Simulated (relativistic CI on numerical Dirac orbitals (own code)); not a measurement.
Radial Dirac CI calculation of Ag VII: levels, rates and radial parameters.

Command:

```sh
python run_levels.py task.json out
```

Input:

```
atom Ag  Z=47  charge=6  electrons=41
nucleus A=107  rms_radius_fm=4.5454
hamiltonian dirac-coulomb  breit=on  qed=on  c_scale=1
orbitals kli  potential=per-configuration
slater_scale 1
correlation none
mixing on
configurations
  [Kr] 4d5
  [Kr] 4d4 5s
  [Kr] 4d4 4f
  [Ar] 3d10 4s2 4p5 4d6
  [Kr] 4d4 5p
  [Kr] 4d3 4f2
  [Kr] 4d4 5d
  [Ar] 3d10 4s2 4p4 4d7
  [Kr] 4d4 6s
  [Kr] 4d3 5s2
  [Ar] 3d10 4s 4p6 4d6
  [Kr] 4d4 6p
  [Ar] 3d10 4s2 4p5 4d5 4f
  [Kr] 4d4 5f
  [Kr] 4d3 5s 5p
  [Kr] 4d4 6d
  [Kr] 4d4 5g
  [Kr] 4d4 7s
  [Kr] 4d4 7p
  [Kr] 4d4 6f
  [Kr] 4d3 5p2
  [Kr] 4d3 4f 5s
  [Ar] 3d10 4s2 4p5 4d5 5s
  [Ar] 3d10 4p6 4d7
  [Ar] 3d10 4s 4p6 4d5 4f
  [Kr] 4d3 4f 5p
  [Ar] 3d10 4s2 4p5 4d5 5p
  [Ar] 3d10 4s2 4p5 4d5 5d
  [Ar] 3d10 4s2 4p5 4d5 6s
end
```

Hardware: one thread of Neoverse-V2, on a shared host. Rates were computed among at most 60 levels.

**Question.** How large is the problem, and how long does it take?

**Answer.** 13612 determinants at the lowest M give 13612 levels; 265 SCF iterations in all; about 21 s of CPU and 0.73 GiB at the peak.
